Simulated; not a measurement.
Reactions of C3H4F4, SMILES `FCC(F)(F)CF`.

Isolated molecules relaxed with PBE0-D4/def2-TZVP; ΔE leaves out vibrations. CBS: MP2 limit from def2 TZ/QZ plus the TZ coupled-cluster correction, frozen cores. This one scheme is used for every species, atoms too. For atomizations the MP2-based limit and the directly extrapolated one differ by several kJ/mol either way, and by 10 to 25 for some Ge, Se and Sn compounds, so smaller differences from it don't rank the levels. No spin–orbit coupling; open shells (•) take unrestricted orbitals. Spin–orbit coupling would lower the free atoms: a little for C, F. Elements past krypton have def2 core potentials. Bonds to Te are less sure, by a few kJ/mol each and by 10 to 20 or more in all where they break to atoms, as the def2 sets lack core-valence functions. One conformer a species, not always the lowest.

```json
{"reaction": "`FCC(F)(F)CF` + H₂O → `OC(F)(CF)CF` + H–F", "CCSD(T)/CBS(def2) (kcal/mol)": "-2.6"}
{"reaction": "`FCC(F)(F)CF` + `CCN` → `CCNCF` + `FCC(F)F`", "CCSD(T)/CBS(def2) (kcal/mol)": "?"}
{"reaction": "`FCC(F)(F)CF` + `FC1CO1` → `FC[C@@H]1O[C@H]1F` + `FCC(F)F`", "CCSD(T)/CBS(def2) (kcal/mol)": "?"}
{"reaction": "`FCC(F)(F)CF` + `CCF` → `FCCC(F)(F)CF` + fluoromethane", "CCSD(T)/CBS(def2) (kcal/mol)": "?"}
{"reaction": "`FCC(F)(F)CF` + H₂ → `FCC(F)CF` + H–F", "CCSD(T)/CBS(def2) (kcal/mol)": "-15.8"}
{"reaction": "`FCC(F)(F)CF` → `F[C]F` + `FCCF`", "CCSD(T)/CBS(def2) (kcal/mol)": "61.8"}
{"reaction": "`FCC(F)(F)CF` + H₂Te → `FC[TeH]` + `FCC(F)F`", "CCSD(T)/CBS(def2) (kcal/mol)": "5.4"}
{"reaction": "`FCC(F)(F)CF` → `CC(F)C(F)(F)F`", "CCSD(T)/CBS(def2) (kcal/mol)": "-14.5"}
{"reaction": "`FCC(F)(F)CF` + CH₃OH → `COC(F)(F)CF` + fluoromethane", "CCSD(T)/CBS(def2) (kcal/mol)": "-2.1"}
{"reaction": "`FCC(F)(F)CF` → 3 C• + 4 F• + 4 H•", "CCSD(T)/CBS(def2) (kcal/mol)": "1045.8"}
```

(1) Fill in the missing values. (Best estimate.)

Largest T1 diagnostic: 0.017, for `F[C]F`.

Results:

(1) The program gave: `FCC(F)(F)CF` + `CCN` → `CCNCF` + `FCC(F)F`: +1.2 kcal/mol; `FCC(F)(F)CF` + `FC1CO1` → `FC[C@@H]1O[C@H]1F` + `FCC(F)F`: +1.5 kcal/mol; `FCC(F)(F)CF` + `CCF` → `FCCC(F)(F)CF` + fluoromethane: +1.6 kcal/mol.

Wall-clock times of runs on species here (2 to 14 atoms): PBE0-D4/def2-TZVP relaxation (21 runs), 0.15 to 36 s each on 2 to 4 threads, plus one NVIDIA H100 GPU for one of the runs; PBE0-D4/def2-TZVP vibrational analysis (20 runs), 0.15 s to 4 min each on 2 to 4 threads, plus one NVIDIA H100 GPU for one of the runs. They ran on various AMD EPYC, Arm Neoverse and Intel Xeon processors (where recorded). Some hosts and some GPUs were shared, and the program was a development build.
